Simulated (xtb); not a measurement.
H₈Al₂N₂, singlet, geometry from GFN2-xTB (such geometries of metal compounds can be far from the true shape). Base run: GFN2-xTB (xtb).

The xtb input:
```
$ xtb mol.xyz --gfn 2 --json

# file mol.xyz
12

Al     1.39949262    -0.05426452    -0.08274767
Al    -1.40111395     0.05296653    -0.04945354
N      0.05337804     1.37265643     0.06906683
H      0.07660763     2.17480882    -0.56043430
H      0.07974619     1.76790285     1.01410143
H      2.23319363    -0.07263054     1.22511740
H      2.02818604    -0.09276494    -1.49292128
N     -0.05133783    -1.37102310     0.09728935
H     -0.08980404    -2.18537348    -0.51558383
H     -0.05442858    -1.74763430     1.05026356
H     -2.20249696     0.09720542     1.27784972
H     -2.06420809     0.06392672    -1.44427014
```

Each row names what was changed in the base input (with any setting that the change needs).

| change | ΔE vs base (kJ/mol) | HOMO-LUMO gap (eV) | dipole (D) | G_solv (kcal/mol) | SCF cycles |
|---|---|---|---|---|---|
| base | 0.00 | 5.75 | 0.91 | - | 12 |
| acc = 0.1 | 0.00 | 5.75 | 0.91 | - | 14 |
| acc = 1000 | 0.00 | 5.75 | 0.90 | - | 8 |
| gbsa = water | ? | ? | ? | ? | 13 |
| gbsa = chcl3 | -30.1 | 5.84 | 0.98 | -7.58 | 13 |
| alpb = chcl3 | -32.4 | 5.88 | 0.97 | -8.12 | 13 |
| alpb = benzene | -29.3 | 5.85 | 0.97 | -7.25 | 13 |

Task: Complete the blanks.

Result: 
- gbsa = water, ΔE vs base (kJ/mol): -38.2
- gbsa = water, HOMO-LUMO gap (eV): 6.09
- gbsa = water, dipole (D): 1.03
- gbsa = water, G_solv (kcal/mol): -11.25

ALPB and GBSA are two models with their own fitted parameters for each solvent, which aren't always the measured dielectric constant.
